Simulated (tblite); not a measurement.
Parent: `[CH3:1][O:2][CH2:3][SiH:4]1[CH2:5][O:6][CH2:7]1` with C1–O2–C3–Si4 -179°, O2–C3–Si4–C5 -88°, C4H10O2Si.

The geometries are computed with GFN2-xTB (gas phase). One conformer each, not checked by frequencies here.

| coordinate of the parent | value |
| --- | --- |
| C1–O2 | 1.404 Å |
| O2–C3 | 1.414 Å |
| C3–Si4 | 1.904 Å |
| Si4–C5 | 1.923 Å |
| C5–O6 | 1.436 Å |
| O6–C7 | 1.434 Å |
| Si4–C7 | 1.924 Å |
| C1–O2–C3 | 113.3° |
| O2–C3–Si4 | 104.1° |
| C3–Si4–C5 | 119.3° |
| C3–Si4–C7 | 119.0° |
| C5–Si4–C7 | 71.5° |
| Si4–C5–O6 | 92.4° |
| C5–O6–C7 | 103.2° |
| Si4–C7–O6 | 92.3° |

Q: How does the shared frame change in `[CH3:1][O:2][CH2:3][Si:4]1([CH2:5][Cl:6])[CH2:7][O:8][CH2:9]1` with C1–O2–C3–Si4 -179°, O2–C3–Si4–C5 49°, C3–Si4–C5–Cl6 64°, C5H11ClO2Si? Atoms pair as C1 = C1, O2 = O2, C3 = C3, Si4 = Si4, C5 = C9, O6 = O8, C7 = C7 (parent first).

A: 
```
   parent   relative  value in the relative  change
    C1–O2      C1–O2                1.405 Å  +0.001
    O2–C3      O2–C3                1.414 Å   0.000
   C3–Si4     C3–Si4                1.909 Å  +0.005
   Si4–C5     Si4–C9                1.925 Å  +0.002
    C5–O6      C9–O8                1.434 Å  -0.002
    O6–C7      O8–C7                1.434 Å   0.000
   Si4–C7     Si4–C7                1.924 Å   0.000
 C1–O2–C3   C1–O2–C3                 113.2°    -0.1
O2–C3–Si4  O2–C3–Si4                 104.2°    +0.1
C3–Si4–C5  C3–Si4–C9                 119.9°    +0.6
C3–Si4–C7  C3–Si4–C7                 120.2°    +1.2
C5–Si4–C7  C9–Si4–C7                  71.8°    +0.3
Si4–C5–O6  Si4–C9–O8                  92.2°    -0.2
 C5–O6–C7   C9–O8–C7                 103.8°    +0.6
Si4–C7–O6  Si4–C7–O8                  92.2°    -0.1
```

Of the parent's bonds, C3–Si4 changes most (+0.005 Å). Bonds of the relative outside the shared frame: Si4–C5 1.913, C5–Cl6 1.787 Å. Point group C1 → C1.

Q: How does the shared frame change in `[CH3:1][CH2:2][O:3][CH2:4][SiH:5]1[CH2:6][O:7][CH2:8]1` with C1–C2–O3–C4 72°, C2–O3–C4–Si5 173°, O3–C4–Si5–C6 175°, C5H12O2Si? Atoms pair as C1 = C2, O2 = O3, C3 = C4, Si4 = Si5, C5 = C8, O6 = O7, C7 = C6 (parent first).

A: 
| parent | relative | value in the relative | change |
| --- | --- | --- | --- |
| C1–O2 | C2–O3 | 1.412 Å | +0.008 |
| O2–C3 | O3–C4 | 1.415 Å | +0.001 |
| C3–Si4 | C4–Si5 | 1.904 Å | 0.000 |
| Si4–C5 | Si5–C8 | 1.923 Å | 0.000 |
| C5–O6 | C8–O7 | 1.435 Å | -0.001 |
| O6–C7 | O7–C6 | 1.434 Å | 0.000 |
| Si4–C7 | Si5–C6 | 1.925 Å | +0.001 |
| C1–O2–C3 | C2–O3–C4 | 115.1° | +1.8 |
| O2–C3–Si4 | O3–C4–Si5 | 103.3° | -0.8 |
| C3–Si4–C5 | C4–Si5–C8 | 119.5° | +0.2 |
| C3–Si4–C7 | C4–Si5–C6 | 119.6° | +0.6 |
| C5–Si4–C7 | C8–Si5–C6 | 71.5° | 0.0 |
| Si4–C5–O6 | Si5–C8–O7 | 92.3° | -0.1 |
| C5–O6–C7 | C8–O7–C6 | 103.1° | -0.1 |
| Si4–C7–O6 | Si5–C6–O7 | 92.3° | 0.0 |

Of the parent's bonds, C1–O2 changes most (+0.008 Å). Bonds of the relative outside the shared frame: C1–C2 1.527 Å. Point group C1 → C1.

Q: How does the shared frame change in `[CH3:1][O:2][CH2:3][Si@H:4]1[CH2:5][O:6][C:7]1=[O:8]` with C1–O2–C3–Si4 71°, O2–C3–Si4–C5 -176°, C4H8O3Si? Atoms pair as C1 = C1, O2 = O2, C3 = C3, Si4 = Si4, C5 = C7, O6 = O6, C7 = C5 (parent first).

A: 
```csv
parent,relative,value in the relative,change
C1–O2,C1–O2,1.404 Å,0.000
O2–C3,O2–C3,1.413 Å,-0.001
C3–Si4,C3–Si4,1.918 Å,+0.014
Si4–C5,Si4–C7,1.952 Å,+0.029
C5–O6,C7–O6,1.349 Å,-0.087
O6–C7,O6–C5,1.441 Å,+0.007
Si4–C7,Si4–C5,1.936 Å,+0.012
C1–O2–C3,C1–O2–C3,113.4°,+0.1
O2–C3–Si4,O2–C3–Si4,111.1°,+7.0
C3–Si4–C5,C3–Si4–C7,121.3°,+2.0
C3–Si4–C7,C3–Si4–C5,117.5°,-1.5
C5–Si4–C7,C7–Si4–C5,68.9°,-2.6
Si4–C5–O6,Si4–C7–O6,94.7°,+2.3
C5–O6–C7,C7–O6–C5,104.0°,+0.8
Si4–C7–O6,Si4–C5–O6,92.4°,+0.1
```

Of the parent's bonds, C5–O6 changes most (-0.087 Å). Bonds of the relative outside the shared frame: C7=O8 1.196 Å. Point group C1 → C1.

Q: How does the shared frame change in `[O:1]=[CH:2][O:3][CH2:4][SiH:5]1[CH2:6][O:7][CH2:8]1` with O1–C2–O3–C4 -1°, C2–O3–C4–Si5 8°, O3–C4–Si5–C6 -171°, C4H8O3Si? Atoms pair as C1 = C2, O2 = O3, C3 = C4, Si4 = Si5, C5 = C8, O6 = O7, C7 = C6 (parent first).

A: 
```
   parent   relative  value in the relative  change
    C1–O2      C2–O3                1.291 Å  -0.113
    O2–C3      O3–C4                1.436 Å  +0.022
   C3–Si4     C4–Si5                1.929 Å  +0.025
   Si4–C5     Si5–C8                1.913 Å  -0.010
    C5–O6      C8–O7                1.432 Å  -0.004
    O6–C7      O7–C6                1.435 Å  +0.001
   Si4–C7     Si5–C6                1.933 Å  +0.009
 C1–O2–C3   C2–O3–C4                 116.5°    +3.2
O2–C3–Si4  O3–C4–Si5                 113.5°    +9.4
C3–Si4–C5  C4–Si5–C8                 119.3°     0.0
C3–Si4–C7  C4–Si5–C6                 106.9°   -12.1
C5–Si4–C7  C8–Si5–C6                  71.4°    -0.1
Si4–C5–O6  Si5–C8–O7                  93.1°    +0.7
 C5–O6–C7   C8–O7–C6                 103.1°    -0.1
Si4–C7–O6  Si5–C6–O7                  92.2°    -0.1
```

Of the parent's bonds, C1–O2 changes most (-0.113 Å). Bonds of the relative outside the shared frame: O1=C2 1.208 Å. Point group C1 → C1.

Timing: 5 timed runs behind this (GFN2-xTB geometry optimisation; inputs of 16 to 20 atoms) needed 1.9 to 4.3 s of wall time each (median 2 s), on one thread of Arm Neoverse N1 or Intel Xeon at 2.5 GHz. The hosts were shared with other jobs, which can slow a run.
